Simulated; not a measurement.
Species: the nickel ion Ni4+. Configuration: [Ne] 3s1 3p6 3d6 4s1 (not the ground configuration).

Calculated with a radial shooting solver on a logarithmic mesh with Libxc functionals: Dirac Kohn-Sham, exchange-only B88, spin-unpolarised, spherical densities, point nucleus; open shells fill j = l - 1/2 first.

Energy parts (hartree):
| part | energy |
|---|---|
| total | -1510.55870 |
| kinetic | 1536.13574 |
| electron-nucleus | -3567.69264 |
| Hartree | 580.89554 |
| exchange | -59.89734 |

Orbitals (lengths in bohr, moments of r in powers of bohr; r(max) is where P^2 peaks; r(90%) holds 90 % of the orbital's charge):
| orbital | occ. | eigenvalue (hartree) | r(90%) | r(max) |
|---|---|---|---|---|
| 1s1/2 | 2 | -304.7153 | 0.0966 | 0.03539 |
| 2s1/2 | 2 | -38.92287 | 0.379 | 0.2046 |
| 2p1/2 | 2 | -34.32800 | 0.349 | 0.1629 |
| 2p3/2 | 4 | -33.68420 | 0.354 | 0.1655 |
| 3s1/2 | 1 | -6.69464 | 1.07 | 0.6326 |
| 3p1/2 | 2 | -5.27305 | 1.13 | 0.6314 |
| 3p3/2 | 4 | -5.18470 | 1.14 | 0.6385 |
| 3d3/2 | 4 | -2.83563 | 1.32 | 0.5923 |
| 3d5/2 | 2 | -2.82375 | 1.32 | 0.5944 |
| 4s1/2 | 1 | -1.81244 | 2.75 | 1.727 |

The highest occupied level is 4s1/2 at -49.319 eV. Summed over all electrons, <r^2> = 13.84 bohr^2, which gives a Langevin (diamagnetic) susceptibility term of -11 x 10^-6 cm^3/mol. The density falls to 0.001 e/bohr^3 at r = 3.07 bohr.

Run time: the calculation behind this took 0.09 s on one thread (processor not recorded).
